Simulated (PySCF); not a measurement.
**Atomic charges against the basis set**

CH₈B₂GeO.
Structure used (PBE0-D3(BJ)/def2-SVP), in Å, numbered top down from 1:
```
atom  x, y, z in Å
B1    -1.7884   -0.0671    1.0476
C2    -1.2414   -0.0182   -0.3955
B3    -0.1151    1.1091   -0.3532
O4     1.1704    0.8736   -0.0329
Ge5    2.0933   -0.5897    0.4662
H6    -1.3189   -0.8365    1.8601
H7    -2.6404    0.7062    1.4246
H8    -1.9986    0.3352   -1.1126
H9    -0.7908   -0.9722   -0.7119
H10   -0.4019    2.2629   -0.6038
H11    3.1896   -0.7585   -0.5933
H12    1.1588   -1.8081    0.5249
H13    2.6734   -0.2494    1.8439
```

PBE0 throughout (PySCF), one geometry, spherical d and f functions. Isolated species at its PBE0-D3(BJ)/def2-SVP geometry (one conformer only). The calculation is non-relativistic, for germanium too. Atoms taken as equivalent share a column and are averaged. The first 7 of 9 kinds of atom are listed.

Mulliken charges (e):

```tsv
basis	functions	B1	C2	B3	O4	Ge5	H6/H7	H8/H9
STO-3G	46	+0.145	-0.358	+0.232	-0.336	+0.535	-0.057	+0.076
pcSseg-0	77	+0.217	-1.186	+0.627	-0.767	+0.636	+0.025	+0.263
6-31G	79	+0.188	-0.726	+0.512	-0.699	+0.657	-0.032	+0.186
6-31G*	104	+0.080	-0.631	+0.355	-0.472	+0.219	-0.008	+0.188
cc-pVDZ	123	-0.031	-0.096	+0.084	-0.306	+0.449	-0.018	+0.046
def2-SVP	128	+0.003	-0.200	+0.126	-0.358	+0.531	-0.017	+0.069
pcSseg-1	149	+0.106	-0.628	+0.406	-0.679	+0.482	+0.004	+0.153
aug-cc-pVDZ	200	-1.343	+0.759	-0.373	-0.799	-0.096	+0.660	-0.419
def2-TZVP	220	-0.059	-0.306	+0.145	-0.358	+0.249	+0.012	+0.129
cc-pVTZ	275	-0.047	-0.264	+0.122	-0.325	+0.478	+0.010	+0.108
pcSseg-2	319	+0.189	-0.280	+0.408	-0.583	+0.563	-0.059	+0.048
```

IAO charges (e):

```
      basis  functions      B1      C2      B3      O4     Ge5   H6/H7   H8/H9
     STO-3G         46  +0.074  -0.531  +0.198  -0.436  +0.798  -0.007  +0.144
   pcSseg-0         77  +0.040  -0.566  +0.259  -0.519  +0.627  +0.007  +0.167
      6-31G         79  +0.045  -0.569  +0.269  -0.535  +0.648  +0.007  +0.167
     6-31G*        104  +0.064  -0.564  +0.302  -0.557  +0.675  -0.001  +0.161
    cc-pVDZ        123  +0.048  -0.561  +0.288  -0.550  +0.703  +0.004  +0.162
   def2-SVP        128  +0.056  -0.558  +0.291  -0.549  +0.715  +0.001  +0.160
   pcSseg-1        149  +0.054  -0.565  +0.292  -0.562  +0.715  +0.003  +0.162
aug-cc-pVDZ        200  +0.050  -0.571  +0.291  -0.559  +0.708  +0.005  +0.166
  def2-TZVP        220  +0.052  -0.576  +0.299  -0.568  +0.726  +0.005  +0.167
    cc-pVTZ        275  +0.051  -0.576  +0.299  -0.567  +0.724  +0.005  +0.167
   pcSseg-2        319  +0.053  -0.576  +0.300  -0.568  +0.725  +0.004  +0.167
```

Hirshfeld charges (e):

| basis | functions | B1 | C2 | B3 | O4 | Ge5 | H6/H7 | H8/H9 |
| --- | --- | --- | --- | --- | --- | --- | --- | --- |
| STO-3G | 46 | +0.143 | -0.145 | +0.140 | -0.184 | +0.410 | -0.080 | +0.016 |
| pcSseg-0 | 77 | +0.139 | -0.205 | +0.173 | -0.259 | +0.457 | -0.066 | +0.038 |
| 6-31G | 79 | +0.135 | -0.192 | +0.178 | -0.276 | +0.426 | -0.063 | +0.043 |
| 6-31G* | 104 | +0.135 | -0.191 | +0.181 | -0.255 | +0.378 | -0.064 | +0.044 |
| cc-pVDZ | 123 | +0.137 | -0.211 | +0.179 | -0.243 | +0.413 | -0.065 | +0.045 |
| def2-SVP | 128 | +0.138 | -0.215 | +0.183 | -0.246 | +0.414 | -0.065 | +0.046 |
| pcSseg-1 | 149 | +0.142 | -0.218 | +0.190 | -0.260 | +0.421 | -0.064 | +0.043 |
| aug-cc-pVDZ | 200 | +0.139 | -0.225 | +0.189 | -0.272 | +0.424 | -0.060 | +0.046 |
| def2-TZVP | 220 | +0.138 | -0.220 | +0.189 | -0.267 | +0.420 | -0.062 | +0.046 |
| cc-pVTZ | 275 | +0.138 | -0.219 | +0.190 | -0.264 | +0.422 | -0.062 | +0.046 |
| pcSseg-2 | 319 | +0.138 | -0.223 | +0.192 | -0.272 | +0.424 | -0.061 | +0.046 |

Some averages cover members that differ in this geometry, most widely: H6/H7, Mulliken in aug-cc-pVDZ +0.645 to +0.674 e.

Which scheme is steadiest as the basis changes?

Largest range over the bases for any column: Hirshfeld 0.09 e, IAO 0.17 e, Mulliken 1.95 e. Hirshfeld charges move least and Mulliken charges most, counted in e. Without the minimal STO-3G basis the ranges are Hirshfeld 0.08, IAO 0.10, Mulliken 1.95 e.

How much do the charges still move between the two largest bases, cc-pVTZ and pcSseg-2?

At most, over all atoms: Mulliken 0.285 e, IAO 0.002 e, Hirshfeld 0.008 e.

What do the same runs give for the total energy, the frontier levels and the dipole moment?

| basis | energy (Eh) | HOMO (eV) | LUMO (eV) | μ (D) |
| --- | --- | --- | --- | --- |
| STO-3G | -2218.4164 | -5.05 | 1.80 | 2.67 |
| pcSseg-0 | -2241.6440 | -7.97 | -1.54 | 2.49 |
| 6-31G | -2243.9995 | -7.72 | -1.24 | 2.50 |
| 6-31G* | -2244.1117 | -7.77 | -1.18 | 2.19 |
| cc-pVDZ | -2244.3785 | -7.84 | -1.39 | 2.16 |
| def2-SVP | -2244.0219 | -7.92 | -1.43 | 2.18 |
| pcSseg-1 | -2244.1688 | -8.01 | -1.54 | 2.10 |
| aug-cc-pVDZ | -2244.3899 | -7.95 | -1.54 | 2.04 |
| def2-TZVP | -2244.4702 | -7.97 | -1.53 | 2.03 |
| cc-pVTZ | -2244.5047 | -7.96 | -1.51 | 2.04 |
| pcSseg-2 | -2244.5119 | -7.98 | -1.55 | 2.04 |

The dipole is fixed by the density alone, so its range of 0.64 D shows that the density itself changes with the basis, not only its division among atoms.

Run times: 11 timed runs behind this (inputs of 13 atoms) took 3.2 to 84 s of wall time each (median 15 s), on one thread of Arm Neoverse V1 or Arm Neoverse V2. Of these: PBE0/STO-3G NMR shielding, 3.2 s; PBE0/pcSseg-0 NMR shielding, 6.8 s; PBE0/def2-SVP NMR shielding, 14 s; PBE0/pcSseg-1 NMR shielding, 15 s; PBE0/def2-TZVP NMR shielding, 40 s; PBE0/pcSseg-2 NMR shielding, 84 s. The times give a sense of scale, and aren't a controlled comparison. The hosts were shared with other jobs, which can slow a run.
